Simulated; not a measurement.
Values are calculated unless marked as measured or tabulated.
All-electron atom: Tb4+ in [Xe] 4f7 (the NIST ground configuration). Code: a radial shooting solver on a logarithmic mesh with Libxc functionals. Model: Dirac Kohn-Sham, BLYP, spin-unpolarised, spherical densities, finite nucleus; open shells fill j = l - 1/2 first; Fermi nuclear charge, rms radius 5.06 fm.

Radial electron density D(r) = 4 pi r^2 rho(r):

r (bohr),D(r) (e/bohr)
0.001376,7.455
0.001589,9.346
0.001821,11.52
0.002103,14.31
0.002428,17.68
0.002804,21.69
0.003239,26.42
0.00374,31.89
0.004319,38.11
0.004988,45.03
0.005761,52.50
0.006653,60.28
0.007623,67.61
0.008803,74.92
0.01017,81.22
0.01174,85.97
0.01356,88.68
0.01566,89.10
0.01809,87.39
0.02089,84.21
0.02412,80.79
0.02786,78.75
0.03217,79.69
0.03686,84.19
0.04257,92.52
0.04916,102.7
0.05678,111.4
0.06557,115.3
0.07573,112.2
0.08746,103.3
0.101,93.14
0.1166,87.30
0.1347,89.17
0.1543,96.16
0.1782,102.2
0.2058,98.96
0.2377,84.23
0.2745,63.90
0.3171,48.21
0.3662,43.56
0.4229,47.56
0.4884,51.75
0.564,49.37
0.6514,40.27
0.7463,29.71
0.8619,20.78
0.9954,15.52
1.15,12.60
1.328,10.18
1.533,7.436
1.771,4.656
2.045,2.429
2.362,1.035
2.727,0.3538
3.125,0.1022
3.609,0.02060
4.168,0.002942
4.813,0.0002876

D(r) has 4 maxima, at r = 0.0149, 0.0661, 0.184, 0.504 bohr, and minima at 0.0288, 0.121, 0.360 bohr, inside which lie 2.01, 11.20, 29.32 electrons.

Time and hardware: the run behind this took 0.24 s of wall time on one thread (processor not recorded).
